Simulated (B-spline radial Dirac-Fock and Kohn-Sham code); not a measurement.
**Electron momentum distribution of Th⁷³⁺: Compton profiles**

System: Th⁷³⁺ in the configuration [Ne] 3s2 3p5.

The computed values come from a B-spline atomic structure program: the impulse approximation on relativistic Hartree-Fock (Dirac-Fock) wave functions, averaged over the configuration. pz is in atomic units of momentum; subshell profiles are per electron, for a selection of subshells; open shells are spread over both j values by their weights.

```
 pz   J total   J 2s1/2   J 3s1/2   J 3p1/2   J 3p3/2
  0    0.4375    0.0271    0.0547    0.0322    0.0351
0.8    0.4363    0.0271    0.0542    0.0322    0.0351
  1    0.4357    0.0271    0.0539    0.0322    0.0351
1.2    0.4349    0.0270    0.0536    0.0322    0.0351
1.4    0.4339    0.0270    0.0531    0.0322    0.0351
1.6    0.4328    0.0269    0.0527    0.0322    0.0350
1.8    0.4316    0.0269    0.0521    0.0322    0.0350
  2    0.4302    0.0268    0.0515    0.0322    0.0350
2.5    0.4262    0.0266    0.0498    0.0322    0.0350
  3    0.4212    0.0264    0.0478    0.0321    0.0349
  4    0.4089    0.0258    0.0431    0.0319    0.0345
  5    0.3934    0.0251    0.0377    0.0314    0.0338
  7    0.3549    0.0234    0.0266    0.0295    0.0311
 10    0.2874    0.0200    0.0134    0.0241    0.0239
 15    0.1888    0.0139   0.00536    0.0124    0.0104
 20    0.1307   0.00851   0.00490   0.00466   0.00353
 30   0.07640   0.00248   0.00255   0.00143   0.00187
 40   0.04541  0.000869  0.000624   0.00133   0.00145
 60   0.01727  0.000663  0.000164  0.000553  0.000391
100  0.004237  0.000324  9.28e-05  6.98e-05  2.73e-05
```

J(0) = 0.4375. The 3p3/2 subshell gives the largest part, 27 %.

Mean momentum ⟨p⟩ by subshell (a.u.): 1s1/2 107, 2s1/2 38.5, 2p1/2 49.8, 2p3/2 40.8, 3s1/2 20.8, 3p1/2 24.5, 3p3/2 21.9.
